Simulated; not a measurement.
The numbers below are computed, except where a source is named.
The americium ion Am22+, configuration [Xe] 4f14 5d5 (the NIST ground configuration).

Code: a radial shooting solver on a logarithmic mesh with Libxc functionals. Model: scalar-relativistic Kohn-Sham, PBEsol, spin-polarised, spherical densities, finite nucleus; open shells are filled with parallel spins first (spin-orbit coupling, left out, can overturn this in heavy ions); Fermi nuclear charge, rms radius 5.9048 fm.

Energy parts (hartree):
total: -30186.7304
kinetic: 35970.5329
electron-nucleus: -75455.2359
Hartree: 9771.0118
exchange-correlation: -473.0392

Orbitals (lengths in bohr, moments of r in powers of bohr):
[
 {"orbital": "1s up", "occ.": "1", "eigenvalue (hartree)": "-4625.941", "<r^4>": "1.651e-07", "<r^2>": "0.0002391", "<r>": "0.01302"},
 {"orbital": "1s down", "occ.": "1", "eigenvalue (hartree)": "-4625.940", "<r^4>": "1.651e-07", "<r^2>": "0.0002391", "<r>": "0.01302"},
 {"orbital": "2s up", "occ.": "1", "eigenvalue (hartree)": "-891.2144", "<r^4>": "0.00002224", "<r^2>": "0.003555", "<r>": "0.05461"},
 {"orbital": "2s down", "occ.": "1", "eigenvalue (hartree)": "-891.1613", "<r^4>": "0.00002224", "<r^2>": "0.003555", "<r>": "0.05461"},
 {"orbital": "2p up", "occ.": "3", "eigenvalue (hartree)": "-735.8983", "<r^4>": "0.00002089", "<r^2>": "0.003231", "<r>": "0.05132"},
 {"orbital": "2p down", "occ.": "3", "eigenvalue (hartree)": "-735.8519", "<r^4>": "0.00002089", "<r^2>": "0.003231", "<r>": "0.05132"},
 {"orbital": "3s up", "occ.": "1", "eigenvalue (hartree)": "-241.2925", "<r^4>": "0.0007814", "<r^2>": "0.02275", "<r>": "0.1409"},
 {"orbital": "3s down", "occ.": "1", "eigenvalue (hartree)": "-241.2667", "<r^4>": "0.0007812", "<r^2>": "0.02275", "<r>": "0.1409"},
 {"orbital": "3p up", "occ.": "3", "eigenvalue (hartree)": "-198.4771", "<r^4>": "0.0009531", "<r^2>": "0.02469", "<r>": "0.1458"},
 {"orbital": "3p down", "occ.": "3", "eigenvalue (hartree)": "-198.4496", "<r^4>": "0.0009528", "<r^2>": "0.02468", "<r>": "0.1458"},
 {"orbital": "3d up", "occ.": "5", "eigenvalue (hartree)": "-163.0540", "<r^4>": "0.0007378", "<r^2>": "0.02060", "<r>": "0.1328"},
 {"orbital": "3d down", "occ.": "5", "eigenvalue (hartree)": "-163.0125", "<r^4>": "0.0007377", "<r^2>": "0.02060", "<r>": "0.1328"},
 {"orbital": "4s up", "occ.": "1", "eigenvalue (hartree)": "-76.13479", "<r^4>": "0.01536", "<r^2>": "0.1038", "<r>": "0.3033"},
 {"orbital": "4s down", "occ.": "1", "eigenvalue (hartree)": "-76.08550", "<r^4>": "0.01535", "<r^2>": "0.1038", "<r>": "0.3033"},
 {"orbital": "4p up", "occ.": "3", "eigenvalue (hartree)": "-62.10029", "<r^4>": "0.02151", "<r^2>": "0.1218", "<r>": "0.3276"},
 {"orbital": "4p down", "occ.": "3", "eigenvalue (hartree)": "-62.05288", "<r^4>": "0.02146", "<r^2>": "0.1217", "<r>": "0.3275"},
 {"orbital": "4d up", "occ.": "5", "eigenvalue (hartree)": "-48.60181", "<r^4>": "0.02639", "<r^2>": "0.1316", "<r>": "0.3384"},
 {"orbital": "4d down", "occ.": "5", "eigenvalue (hartree)": "-48.54555", "<r^4>": "0.02626", "<r^2>": "0.1313", "<r>": "0.3382"},
 {"orbital": "4f up", "occ.": "7", "eigenvalue (hartree)": "-34.56581", "<r^4>": "0.02759", "<r^2>": "0.1263", "<r>": "0.3296"},
 {"orbital": "4f down", "occ.": "7", "eigenvalue (hartree)": "-34.50614", "<r^4>": "0.02727", "<r^2>": "0.1257", "<r>": "0.3290"},
 {"orbital": "5s up", "occ.": "1", "eigenvalue (hartree)": "-30.49108", "<r^4>": "0.2297", "<r^2>": "0.4098", "<r>": "0.6066"},
 {"orbital": "5s down", "occ.": "1", "eigenvalue (hartree)": "-30.25095", "<r^4>": "0.2275", "<r^2>": "0.4074", "<r>": "0.6046"},
 {"orbital": "5p up", "occ.": "3", "eigenvalue (hartree)": "-25.77526", "<r^4>": "0.3416", "<r^2>": "0.4985", "<r>": "0.6683"},
 {"orbital": "5p down", "occ.": "3", "eigenvalue (hartree)": "-25.50107", "<r^4>": "0.3401", "<r^2>": "0.4968", "<r>": "0.6669"},
 {"orbital": "5d up", "occ.": "5", "eigenvalue (hartree)": "-20.84353", "<r^4>": "0.5149", "<r^2>": "0.6068", "<r>": "0.7352"},
 {"orbital": "5d down", "occ.": "0", "eigenvalue (hartree)": "-20.55696", "<r^4>": "0.5176", "<r^2>": "0.6072", "<r>": "0.7351"}
]

The highest occupied level is 5d up at -567.18 eV. For comparison, the ionisation energy in NIST's Atomic Spectra Database is 571 eV (theoretical). In exact Kohn-Sham theory the highest level is minus the ionisation energy; the functional's error, spin-orbit coupling or QED terms that a run lacks, the filling of open shells and the uncertainty of a tabulated value can all part the two. Spin moment in Bohr magnetons: 5. The density falls to 0.001 e/bohr^3 at r = 1.68 bohr. The spin density at the nucleus is -144.5 e/bohr^3 (1s -5.0, 2s -34.1, 3s 2.5, 4s 25.7, 5s -133.7).

Cost: the run behind this took 0.26 s of wall time on one thread (processor not recorded).
